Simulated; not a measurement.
Q: Species: Bh2+. Configuration: [Rn] 5f14 6d4 7s1. Method: scalar-relativistic Kohn-Sham, PBEsol, spin-polarised, spherical densities, finite nucleus; open shells are filled with parallel spins first (spin-orbit coupling, left out, can overturn this in heavy ions); Fermi nuclear charge, rms radius 5.97 fm (estimated from 0.836 A^(1/3) + 0.57 fm); computed with a radial shooting solver on a logarithmic mesh with Libxc functionals. Some entries of the table are withheld. Estimate them.

orbital,occ.,eigenvalue (eV),<r> (bohr)
1s up,1,-169830.1,0.01069
1s down,1,-169830.1,0.01069
2s up,1,-33825.15,0.04484
2s down,1,-33825.04,0.04484
2p up,3,-26226.14,0.04412
2p down,3,-26226.04,0.04412
3s up,1,-8955.615,0.1165
3s down,1,-8955.571,0.1165
3p up,3,-6912.872,0.1247
3p down,3,-6912.828,0.1247
3d up,5,-5546.734,0.1146
3d down,5,-5546.658,0.1146
4s up,1,-2497.848,0.2490
4s down,1,-2497.755,0.2490
4p up,3,-1835.320,0.2758
4p down,3,-1835.231,0.2758
4d up,5,-1314.928,0.2847
4d down,5,-1314.824,0.2847
4f up,7,-813.1262,0.2720
4f down,7,-813.0288,0.2720
5s up,1,-626.4952,0.4965
5s down,1,-626.2840,0.4965
5p up,3,-409.0256,0.5696
5p down,3,-408.8371,0.5696
5d up,5,-224.1767,0.6492
5d down,5,-223.9768,0.6489
6s up,1,-116.6237,1.054
6s down,1,-115.5939,1.048
6p up,3,-63.1248,1.330
6p down,3,-61.0575,1.313
5f up,7,-55.0152,0.8325
5f down,7,-54.4900,0.8256
7s up,1,-23.9572,(1)
6d up,4,(2),(3)
7s down,0,-20.5766,(4)
6d down,0,(5),(6)
7p up,0,-14.1992,3.391

A: 
(1) 7s up <r> (bohr): 2.534
(2) 6d up eigenvalue (eV): -22.8302
(3) 6d up <r> (bohr): 1.960
(4) 7s down <r> (bohr): 2.580
(5) 6d down eigenvalue (eV): -19.5518
(6) 6d down <r> (bohr): 1.952

Cost: the calculation behind this took 0.39 s on one thread (processor not recorded).
